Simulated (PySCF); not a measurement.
Fill in the blanks.

Sn(iPr)Me3, C6H16Sn.
Geometry (PBE0-D3(BJ)/def2-SVP, Å), atoms numbered from 1 in this order:
```
atom  x, y, z in Å
Sn1   -0.2570   -0.0008   -0.7621
C2    -0.2220   -0.0248    1.4171
C3     0.3839    1.2614    1.9649
C4     0.4978   -1.2645    1.9338
H5    -1.2818   -0.0764    1.7236
H6    -0.1616    2.1571    1.6278
H7     1.4356    1.3799    1.6524
H8     0.3785    1.2701    3.0702
H9     0.4956   -1.2997    3.0384
H10    0.0320   -2.1969    1.5767
H11    1.5539   -1.2818    1.6166
C12    1.7800   -0.0129   -1.4770
H13    1.8025   -0.0198   -2.5765
H14    2.3070   -0.9064   -1.1115
H15    2.3182    0.8790   -1.1239
C16   -1.2532    1.7820   -1.4611
H17   -2.2613    1.8567   -1.0278
H18   -1.3444    1.7648   -2.5569
H19   -0.6808    2.6757   -1.1725
C20   -1.2799   -1.7543   -1.4960
H21   -2.2901   -1.8175   -1.0652
H22   -0.7258   -2.6638   -1.2213
H23   -1.3698   -1.7174   -2.5914
```

```tsv
property	level	value
rotational constants A, B, C	PBE0-D3(BJ)/def2-SVP	1.901, 1.224, 1.088 GHz
dipole moment	B3LYP/def2-SVPD	0.20 D
HOMO energy	B3LYP/def2-SVPD	-6.73 eV
LUMO energy	B3LYP/def2-SVPD	-0.09 eV
lowest singlet excitation	TDDFT B3LYP/def2-SVPD	?
strongest line among the 10 lowest singlet transitions	TDDFT B3LYP/def2-SVPD	S3/S4 at 6.61 eV (188 nm, f = 0.137 summed over these states)
lowest triplet excitation (Tamm–Dancoff)	TDA B3LYP/def2-SVPD	5.70 eV
static isotropic polarisability	B3LYP/def2-SVPD	117.9 au
13C chemical shifts (computed TMS as zero) by class	GIAO PBE0/pcSseg-1 (def2-TZVP on Sn)	?
1H chemical shifts (computed TMS as zero) by class	GIAO PBE0/pcSseg-1 (def2-TZVP on Sn)	?
```

Electronic properties: PySCF, gas phase, density fitting. Atoms past krypton carry effective core potentials; spin–orbit coupling is left out. Atoms bound to Sn lack the heavy atom's spin–orbit term in their shielding, so their NMR values are less reliable. NMR classes are plain means over equivalent atoms (diastereotopic ones count apart unless rotation or inversion swaps them), as if these changed places fast; in this geometry the members of some classes differ.

Task: What are the 1H chemical shifts (computed TMS as zero) by class?

Result: 1.19 (H6/H7/H8/H9/H10/H11), 0.91 (H5), -0.04 (H13/H14/H15/H17/H18/H19/H21/H22/H23) ppm.

Task: The 13C chemical shifts (computed TMS as zero) by class?

Result: 21.5 (C3/C4), 19.0 (C2), -10.9 (C12/C16/C20) ppm.

Task: The lowest singlet excitation?

Result: 5.89 eV (211 nm, f = 0.016).

The rotational constants make it an asymmetric top with κ = (2B − A − C)/(A − C) = -0.66, nearer the prolate limit (−1). The polarisability is 17.46 Å³ as a volume (1 au = 0.148185 Å³). The vertical singlet–triplet gap S1 − T1 is 0.19 eV (TDDFT singlet less Tamm–Dancoff triplet; S1: HOMO→LUMO, weight 0.99; T1: HOMO→LUMO, weight 0.91).

For the TDDFT job (B3LYP/def2-SVPD), time: 3.3 min of wall time (with the writing of density and orbital grids); peak memory 1.4 GiB. Hardware: an AMD EPYC with one thread, shared host with 64 logical CPUs at a one-minute load of 58.
